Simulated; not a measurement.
## Molecular dynamics of CH6AlFOS

input.yaml

```yaml
crystal:
  periodic: [false, false, false]
  atoms:
    - { symbol: Al, position_ang: [-0.5617, 0.4459, 0.4185] }
    - { symbol: O, position_ang: [1.3841, 1.3518, 0.03] }
    - { symbol: C, position_ang: [-1.2425, -0.5636, -1.1333] }
    - { symbol: F, position_ang: [-1.1983, 1.5183, 1.4958] }
    - { symbol: H, position_ang: [1.6377, 0.3695, 0.7998] }
    - { symbol: S, position_ang: [1.1507, -1.1071, 1.6927] }
    - { symbol: H, position_ang: [1.6807, 2.1529, 0.4606] }
    - { symbol: H, position_ang: [-0.4203, -0.7336, -1.8307] }
    - { symbol: H, position_ang: [-2.0357, -0.0503, -1.6761] }
    - { symbol: H, position_ang: [-1.6292, -1.5431, -0.845] }
    - { symbol: H, position_ang: [1.2346, -1.8406, 0.5877] }
magnetization:
  spin_polarized: true
basis:
  gaussian: { orbitals: STO-3G }
hamiltonian:
  xc: pbe
md:
  timestep: 0.5
  n_steps: 150
  ensemble: nve
  temperature: 1000.0
  initial_velocities: maxwell_boltzmann
  seed: 569661
```

Run as:

```bash
$ dft run input.yaml --threads 1 --pin off --max-ram 2048MiB --backend cpu --events-out ev --progress --plain --runs-dir out
```

It starts from a rough guess of a transition structure, not a stationary point.

Output, in part (one step line in 6, the closing report, with atoms numbered from 0):

```
md step     0: t =     0.00 fs  T =  1000.0 K  F+E_penalty+E_count = -23036.40278646 eV  E_kin = 1.163340 eV  conserved = -23035.23944647 eV  (26 SCF iters)
md step     6: t =     3.00 fs  T =   790.8 K  F+E_penalty+E_count = -23036.15478626 eV  E_kin = 0.919940 eV  conserved = -23035.23484599 eV  (29 SCF iters)
md step    12: t =     6.00 fs  T =   921.8 K  F+E_penalty+E_count = -23036.30611589 eV  E_kin = 1.072413 eV  conserved = -23035.23370324 eV  (30 SCF iters)
md step    18: t =     9.00 fs  T =  1402.5 K  F+E_penalty+E_count = -23036.86938215 eV  E_kin = 1.631615 eV  conserved = -23035.23776687 eV  (27 SCF iters)
md step    24: t =    12.00 fs  T =  1557.3 K  F+E_penalty+E_count = -23037.04944359 eV  E_kin = 1.811699 eV  conserved = -23035.23774478 eV  (27 SCF iters)
md step    30: t =    15.00 fs  T =  1297.2 K  F+E_penalty+E_count = -23036.73871992 eV  E_kin = 1.509042 eV  conserved = -23035.22967760 eV  (29 SCF iters)
md step    36: t =    18.00 fs  T =  1530.1 K  F+E_penalty+E_count = -23037.01243817 eV  E_kin = 1.780078 eV  conserved = -23035.23236066 eV  (28 SCF iters)
md step    42: t =    21.00 fs  T =  1451.9 K  F+E_penalty+E_count = -23036.91999069 eV  E_kin = 1.689060 eV  conserved = -23035.23093109 eV  (27 SCF iters)
md step    48: t =    24.00 fs  T =  1210.5 K  F+E_penalty+E_count = -23036.64081822 eV  E_kin = 1.408247 eV  conserved = -23035.23257118 eV  (27 SCF iters)
md step    54: t =    27.00 fs  T =  1103.9 K  F+E_penalty+E_count = -23036.51788560 eV  E_kin = 1.284220 eV  conserved = -23035.23366549 eV  (25 SCF iters)
md step    60: t =    30.00 fs  T =  1227.7 K  F+E_penalty+E_count = -23036.66232644 eV  E_kin = 1.428222 eV  conserved = -23035.23410429 eV  (26 SCF iters)
md step    66: t =    33.00 fs  T =  1415.6 K  F+E_penalty+E_count = -23036.88352379 eV  E_kin = 1.646793 eV  conserved = -23035.23673078 eV  (27 SCF iters)
md step    72: t =    36.00 fs  T =  1236.5 K  F+E_penalty+E_count = -23036.66934289 eV  E_kin = 1.438449 eV  conserved = -23035.23089409 eV  (27 SCF iters)
md step    78: t =    39.00 fs  T =  1421.5 K  F+E_penalty+E_count = -23036.88936303 eV  E_kin = 1.653722 eV  conserved = -23035.23564115 eV  (27 SCF iters)
md step    84: t =    42.00 fs  T =  1716.4 K  F+E_penalty+E_count = -23037.23937507 eV  E_kin = 1.996779 eV  conserved = -23035.24259609 eV  (27 SCF iters)
md step    90: t =    45.00 fs  T =  1114.4 K  F+E_penalty+E_count = -23036.52307322 eV  E_kin = 1.296388 eV  conserved = -23035.22668555 eV  (29 SCF iters)
md step    96: t =    48.00 fs  T =  1647.5 K  F+E_penalty+E_count = -23037.16027383 eV  E_kin = 1.916575 eV  conserved = -23035.24369877 eV  (27 SCF iters)
md step   102: t =    51.00 fs  T =  1056.9 K  F+E_penalty+E_count = -23036.46518876 eV  E_kin = 1.229532 eV  conserved = -23035.23565714 eV  (27 SCF iters)
md step   108: t =    54.00 fs  T =   802.6 K  F+E_penalty+E_count = -23036.16457757 eV  E_kin = 0.933656 eV  conserved = -23035.23092181 eV  (29 SCF iters)
md step   114: t =    57.00 fs  T =   963.7 K  F+E_penalty+E_count = -23036.35764141 eV  E_kin = 1.121070 eV  conserved = -23035.23657141 eV  (29 SCF iters)
md step   120: t =    60.00 fs  T =   637.3 K  F+E_penalty+E_count = -23035.97191244 eV  E_kin = 0.741423 eV  conserved = -23035.23048906 eV  (27 SCF iters)
md step   126: t =    63.00 fs  T =   658.2 K  F+E_penalty+E_count = -23035.99872352 eV  E_kin = 0.765699 eV  conserved = -23035.23302436 eV  (29 SCF iters)
md step   132: t =    66.00 fs  T =   713.8 K  F+E_penalty+E_count = -23036.06411581 eV  E_kin = 0.830411 eV  conserved = -23035.23370504 eV  (27 SCF iters)
md step   138: t =    69.00 fs  T =   613.3 K  F+E_penalty+E_count = -23035.94465089 eV  E_kin = 0.713493 eV  conserved = -23035.23115790 eV  (27 SCF iters)
md step   144: t =    72.00 fs  T =   580.2 K  F+E_penalty+E_count = -23035.90578551 eV  E_kin = 0.674965 eV  conserved = -23035.23082017 eV  (28 SCF iters)
md step   150: t =    75.00 fs  T =   848.2 K  F+E_penalty+E_count = -23036.22010677 eV  E_kin = 0.986772 eV  conserved = -23035.23333474 eV  (26 SCF iters)
Total energy: -23036.22013065 eV, -846.5654752906 hartree
Atom 0 at    -0.475558     0.200293     0.512775 Å, force     2.998107    -0.978873     0.206661 eV/Å
Atom 1 at     1.465500     1.655031    -0.018611 Å, force    -2.642537     0.929096     2.076891 eV/Å
Atom 2 at    -1.302670    -0.509279    -1.123407 Å, force    -1.735008     0.142526     0.462575 eV/Å
Atom 3 at    -1.077950     1.482428     1.382469 Å, force     0.115872    -0.252924    -0.363810 eV/Å
Atom 4 at     1.999427     1.202645     0.776998 Å, force    -0.345527     0.116895    -0.163738 eV/Å
Atom 5 at     1.006206    -1.109744     1.695878 Å, force    -0.332755     0.990633    -2.321793 eV/Å
Atom 6 at     0.957515     2.465985     0.577213 Å, force     1.476963    -2.165525    -1.384468 eV/Å
Atom 7 at    -0.714888    -0.555000    -2.112120 Å, force    -0.933215     0.210916     1.504577 eV/Å
Atom 8 at    -2.185633     0.245819    -1.179230 Å, force     1.219437    -1.264167    -0.870045 eV/Å
Atom 9 at    -1.825789    -1.536734    -0.927588 Å, force     1.181981     1.717977    -0.460491 eV/Å
Atom 10 at     1.683776    -1.593614     0.526123 Å, force    -1.003318     0.553446     1.313640 eV/Å
Dipole moment:     0.067261     0.407906    -0.034939 e Å
```

All steps were run. The conserved energy stayed within 1.4 meV per atom of its start (net change 0.56 meV per atom), so the integration is sound. A run of 0.075 ps of so small a system gives no equilibrium averages. The orbitals were unrestricted but ended closed-shell. Limits of this set-up: minimal basis.

The planned step would form Al1–S6, O2–H5 and break Al1–O2, H5–S6. These pairs go: Al1–S6 2.64 → 2.30 Å, O2–H5 1.27 → 1.06 Å, Al1–O2 2.18 → 2.48 Å, H5–S6 1.79 → 2.68 Å. In the last frame they stand as after the step (other bonds may differ from the relaxed reactants and products). It ends as CH4AlFS + H2O. Pairs count as bonded within 1.25 times the sum of covalent radii (0.12 Å more for H–H).

Last frame:

```xyz
11
Properties=species:S:1:pos:R:3
Al -0.476 0.200 0.513
O 1.466 1.655 -0.019
C -1.303 -0.509 -1.123
F -1.078 1.482 1.383
H 1.999 1.203 0.777
S 1.006 -1.110 1.696
H 0.958 2.466 0.577
H -0.715 -0.555 -2.112
H -2.186 0.246 -1.179
H -1.826 -1.537 -0.928
H 1.684 -1.594 0.526
```

Run time: 4.6 min on 1 thread of Intel(R) Xeon(R) 6975P-C (Granite Rapids) (shared host), peak memory 0.14 GiB.
